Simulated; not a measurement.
Program: an electronic-structure code.

The input (input.yaml):

```yaml
crystal:
  lattice:
    - [7.14, 0.0, 0.0]
    - [0.0, 7.14, 0.0]
    - [0.0, 0.0, 7.14]
  atoms:
    - { symbol: C, position: [0.49128204, 0.00774027, 0.00858764], spin: 0.28 }
    - { symbol: C, position: [0.62347202, 0.12325299, 0.12411479] }
    - { symbol: C, position: [0.74905595, 0.24866879, -0.00017784] }
    - { symbol: C, position: [0.87423828, 0.37409564, 0.12499736] }
    - { symbol: C, position: [0.74905335, -0.00104464, 0.2495294] }
    - { symbol: C, position: [0.87423516, 0.12412744, 0.37496477] }
    - { symbol: C, position: [-0.00123445, -0.00105226, -0.00018108] }
    - { symbol: C, position: [0.12419627, 0.12413345, 0.12500037] }
    - { symbol: C, position: [0.24885808, 0.25015096, -7.068e-05] }
    - { symbol: C, position: [0.37487193, 0.37480693, 0.1250014] }
    - { symbol: C, position: [0.50005289, 0.50023328, -0.00017636] }
    - { symbol: C, position: [0.62564074, 0.62565575, 0.12411844] }
    - { symbol: C, position: [0.75783562, 0.74116887, 0.00858976], spin: 0.28 }
    - { symbol: C, position: [0.87334298, 0.87335729, 0.12410353] }
    - { symbol: C, position: [0.24886397, -0.00094212, 0.25101597] }
    - { symbol: C, position: [0.37487605, 0.1241369, 0.37567659] }
    - { symbol: C, position: [0.49994655, 0.25014998, 0.25101285] }
    - { symbol: C, position: [0.62455827, 0.37446019, 0.3753228] }
    - { symbol: C, position: [0.74917052, 0.49876764, 0.25101097] }
    - { symbol: C, position: [0.87424435, 0.62477908, 0.37567491] }
    - { symbol: C, position: [0.5000531, -0.00104528, 0.50110601] }
    - { symbol: C, position: [0.62563841, 0.12325364, 0.62651944] }
    - { symbol: C, position: [0.74916169, 0.25015014, 0.49962031] }
    - { symbol: C, position: [0.87423698, 0.37480679, 0.62564033] }
    - { symbol: C, position: [0.75785986, 0.00775808, 0.74201891], spin: 0.28 }
    - { symbol: C, position: [0.87333702, 0.12323597, 0.87423954] }
    - { symbol: C, position: [0.00025407, 0.49875011, -6.833e-05] }
    - { symbol: C, position: [0.1249112, 0.62476683, 0.12500709] }
    - { symbol: C, position: [0.25033911, 0.74994928, -0.00018096] }
    - { symbol: C, position: [0.37576948, 0.87554386, 0.12410704] }
    - { symbol: C, position: [-0.00068697, 0.24920791, 0.25007829] }
    - { symbol: C, position: [0.12455479, 0.37445204, 0.37531984] }
    - { symbol: C, position: [0.24980072, 0.49969431, 0.25008127] }
    - { symbol: C, position: [0.37487925, 0.62477232, 0.37496791] }
    - { symbol: C, position: [0.50005671, 0.74994587, 0.24952921] }
    - { symbol: C, position: [0.62455827, 0.87444807, 0.3753181] }
    - { symbol: C, position: [0.00025576, -0.00094271, 0.49962062] }
    - { symbol: C, position: [0.12491249, 0.12412924, 0.6256416] }
    - { symbol: C, position: [0.2498017, 0.24921342, 0.50056158] }
    - { symbol: C, position: [0.37487429, 0.37409651, 0.62563492] }
    - { symbol: C, position: [0.49994777, 0.49876411, 0.49963402] }
    - { symbol: C, position: [0.62347125, 0.6256651, 0.62652846] }
    - { symbol: C, position: [0.74905825, 0.74994899, 0.50110486] }
    - { symbol: C, position: [0.87335068, 0.87553494, 0.62652729] }
    - { symbol: C, position: [0.2503443, -0.00104658, 0.75082077] }
    - { symbol: C, position: [0.37576636, 0.12324777, 0.87640719] }
    - { symbol: C, position: [0.50005182, 0.24867271, 0.75081151] }
    - { symbol: C, position: [0.62455772, 0.37446179, 0.87531805] }
    - { symbol: C, position: [0.74906291, 0.50023493, 0.75081589] }
    - { symbol: C, position: [0.87336126, 0.62565106, 0.87640918] }
    - { symbol: C, position: [0.00025372, 0.74984314, 0.2510213] }
    - { symbol: C, position: [0.12455985, 0.87445022, 0.3753215] }
    - { symbol: C, position: [-0.00068367, 0.49969346, 0.50056297] }
    - { symbol: C, position: [0.12420459, 0.62476818, 0.62563804] }
    - { symbol: C, position: [0.24886803, 0.74984314, 0.49962815] }
    - { symbol: C, position: [0.37577127, 0.87337012, 0.62653273] }
    - { symbol: C, position: [0.0002587, 0.2501513, 0.75070961] }
    - { symbol: C, position: [0.12456118, 0.37444963, 0.87532277] }
    - { symbol: C, position: [0.24886674, 0.49875682, 0.7507145] }
    - { symbol: C, position: [0.37576294, 0.62566184, 0.87422881] }
    - { symbol: C, position: [0.49130138, 0.7411977, 0.7420635], spin: 0.28 }
    - { symbol: C, position: [-0.00122121, 0.74994523, 0.75081822] }
    - { symbol: C, position: [0.12455865, 0.87445117, 0.87532132] }
magnetization:
  spin_polarized: true
total_charge: -1
basis:
  ecutwfc: 420.0
kpoints:
  mp_grid: { grid: [2, 2, 2] }
hamiltonian:
  xc: pbe
  pseudopotentials: { kind: paw, paw: { folder: soft_1 } }
scf:
  occupations: { method: fermi_dirac, width: 0.02 }
  lower_state_search: "off"
  max_iter: 92
neb:
  images: 5
  f_tol: 0.05
  initial_path: idpp
  max_iterations: 8
  final_atoms:
    - { symbol: C, position: [0.63336285, -0.13336285, -0.13336285] }
    - { symbol: C, position: [0.6333627, 0.13336272, 0.13336272] }
    - { symbol: C, position: [0.74882172, 0.2488217, 0.00109748] }
    - { symbol: C, position: [0.87573838, 0.37573838, 0.12461654] }
    - { symbol: C, position: [0.74882172, 0.00109748, 0.2488217] }
    - { symbol: C, position: [0.87573838, 0.12461654, 0.37573838] }
    - { symbol: C, position: [-1.0e-08, 2.0e-08, 2.0e-08] }
    - { symbol: C, position: [0.12577482, 0.12452713, 0.12452713] }
    - { symbol: C, position: [0.2511783, 0.2488217, -0.00109742] }
    - { symbol: C, position: [0.37547287, 0.37422518, 0.12452713] }
    - { symbol: C, position: [0.49999998, 0.50000001, 2.0e-08] }
    - { symbol: C, position: [0.62452714, 0.62577464, 0.12452727] }
    - { symbol: C, position: [0.74882137, 0.75117863, -0.00109738] }
    - { symbol: C, position: [0.87422536, 0.87547286, 0.12452727] }
    - { symbol: C, position: [0.2511783, -0.00109742, 0.2488217] }
    - { symbol: C, position: [0.37547287, 0.12452713, 0.37422518] }
    - { symbol: C, position: [0.50109742, 0.2488217, 0.2488217] }
    - { symbol: C, position: [0.62461648, 0.37573833, 0.37573833] }
    - { symbol: C, position: [0.74973193, 0.50036136, 0.24973187] }
    - { symbol: C, position: [0.8748031, 0.6251969, 0.37480301] }
    - { symbol: C, position: [0.49999998, 2.0e-08, 0.50000001] }
    - { symbol: C, position: [0.62452714, 0.12452727, 0.62577464] }
    - { symbol: C, position: [0.74973193, 0.24973187, 0.50036136] }
    - { symbol: C, position: [0.8748031, 0.37480301, 0.6251969] }
    - { symbol: C, position: [0.74882137, -0.00109738, 0.75117863] }
    - { symbol: C, position: [0.87422536, 0.12452727, 0.87547286] }
    - { symbol: C, position: [5.0e-08, 0.49999995, 1.2e-07] }
    - { symbol: C, position: [0.12426162, 0.62426162, 0.12461654] }
    - { symbol: C, position: [0.2511783, 0.75117828, 0.00109748] }
    - { symbol: C, position: [0.36663728, 0.8666373, 0.13336272] }
    - { symbol: C, position: [0.00036144, 0.24973185, 0.24973185] }
    - { symbol: C, position: [0.12519694, 0.37480306, 0.37480306] }
    - { symbol: C, position: [0.25026815, 0.49963856, 0.24973185] }
    - { symbol: C, position: [0.37538346, 0.62426162, 0.37573838] }
    - { symbol: C, position: [0.49890252, 0.75117828, 0.2488217] }
    - { symbol: C, position: [0.62452711, 0.87547289, 0.37422524] }
    - { symbol: C, position: [5.0e-08, 1.2e-07, 0.49999995] }
    - { symbol: C, position: [0.12426162, 0.12461654, 0.62426162] }
    - { symbol: C, position: [0.25026815, 0.24973185, 0.49963856] }
    - { symbol: C, position: [0.37538346, 0.37573838, 0.62426162] }
    - { symbol: C, position: [0.49999988, 0.49999995, 0.49999995] }
    - { symbol: C, position: [0.62461644, 0.62426143, 0.62426143] }
    - { symbol: C, position: [0.74973185, 0.75026815, 0.49963862] }
    - { symbol: C, position: [0.87573857, 0.87538356, 0.62426143] }
    - { symbol: C, position: [0.2511783, 0.00109748, 0.75117828] }
    - { symbol: C, position: [0.36663728, 0.13336272, 0.8666373] }
    - { symbol: C, position: [0.49890252, 0.2488217, 0.75117828] }
    - { symbol: C, position: [0.62452711, 0.37422524, 0.87547289] }
    - { symbol: C, position: [0.74973185, 0.49963862, 0.75026815] }
    - { symbol: C, position: [0.87573857, 0.62426143, 0.87538356] }
    - { symbol: C, position: [-0.00036136, 0.75026807, 0.24973187] }
    - { symbol: C, position: [0.12426167, 0.87538352, 0.37573833] }
    - { symbol: C, position: [3.0e-08, 0.49999997, 0.49999997] }
    - { symbol: C, position: [0.12519699, 0.6251969, 0.6251969] }
    - { symbol: C, position: [0.25026813, 0.75026807, 0.50036136] }
    - { symbol: C, position: [0.37547273, 0.87547286, 0.62577464] }
    - { symbol: C, position: [-0.00036136, 0.24973187, 0.75026807] }
    - { symbol: C, position: [0.12426167, 0.37573833, 0.87538352] }
    - { symbol: C, position: [0.25026813, 0.50036136, 0.75026807] }
    - { symbol: C, position: [0.37547273, 0.62577464, 0.87547286] }
    - { symbol: C, position: [0.50109738, 0.75117863, 0.75117863] }
    - { symbol: C, position: [0.00036138, 0.75026815, 0.75026815] }
    - { symbol: C, position: [0.12577476, 0.87547289, 0.87547289] }
  order_check: true
  spring: -5.0
```

Launched with:

```bash
$ dft run input.yaml --threads 4 --pin off --max-ram 10240MiB --backend cpu --events-out ev --progress --plain --runs-dir out
```

Task: What does the program answer?

Result: The program refused the input.

```
Error: invalid value for `neb.spring`: must be finite and > 0; got -5 eV/Å²
```

Timing: the PBE path search behind this (63 atoms in its input) lasted 0.02 s of wall time on 4 threads of AMD EPYC 9R45 (Zen 5). The host was shared, so the time is rough. The program was a development build.
